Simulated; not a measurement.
Neutral flerovium, 114 electrons, occupied as [Rn] 5f14 6d10 7s2 7p2 (a chosen configuration; the ground configuration is not known).

Calculated with a radial shooting solver on a logarithmic mesh with Libxc functionals: Dirac Kohn-Sham, LDA (Slater exchange, Perdew-Zunger correlation), spin-unpolarised, spherical densities, point nucleus; open shells fill j = l - 1/2 first.

Energy parts (eV):
total: -1358838.66
kinetic: 2045595.23
electron-nucleus: -3865179.52
Hartree: 480028.87
exchange-correlation: -19283.24

Orbitals (lengths in bohr, moments of r in powers of bohr; r(90%) holds 90 % of the orbital's charge):
orbital,occ.,eigenvalue (eV),<r^4>,r(90%)
1s1/2,2,-202820.9,5.384e-08,0.0180
2s1/2,2,-41606.44,6.374e-06,0.0626
2p1/2,2,-40294.40,3.337e-06,0.0528
2p3/2,4,-28200.90,0.00001083,0.0713
3s1/2,2,-11181.64,0.0002328,0.153
3p1/2,2,-10607.95,0.0001891,0.146
3p3/2,4,-7671.643,0.0004410,0.180
3d3/2,4,-6886.152,0.0002639,0.159
3d5/2,6,-6400.858,0.0003250,0.167
4s1/2,2,-3219.956,0.004381,0.317
4p1/2,2,-2951.260,0.004246,0.315
4p3/2,4,-2109.441,0.008770,0.377
4d3/2,4,-1726.173,0.008240,0.373
4d5/2,6,-1594.338,0.009756,0.389
4f5/2,6,-1091.634,0.007858,0.370
4f7/2,8,-1052.609,0.008498,0.378
5s1/2,2,-850.4726,0.06253,0.613
5p1/2,2,-731.9908,0.06854,0.628
5p3/2,4,-486.7815,0.1403,0.751
5d3/2,4,-324.5400,0.1823,0.804
5d5/2,6,-290.6628,0.2178,0.841
5f5/2,6,-98.1892,0.4367,1.00
5f7/2,8,-90.8142,0.4816,1.02
6s1/2,2,-160.7859,1.039,1.24
6p1/2,2,-117.6899,1.377,1.33
6p3/2,4,-64.3578,3.380,1.66
6d3/2,4,-17.1488,11.19,2.23
6d5/2,6,-12.8632,16.08,2.44
7s1/2,2,-13.6985,46.14,3.20
7p1/2,2,-5.1767,143.7,4.25
7p3/2,0,-1.5500,870.5,6.63

The highest occupied level is 7p1/2 at -5.177 eV. The density falls to 0.001 e/bohr^3 at r = 4.45 bohr.

Run on one thread of a shared host, so times are rough (Arm Neoverse N1): 0.32 s of CPU time, 0.32 s wall, 15 iterations on 2728 mesh points.
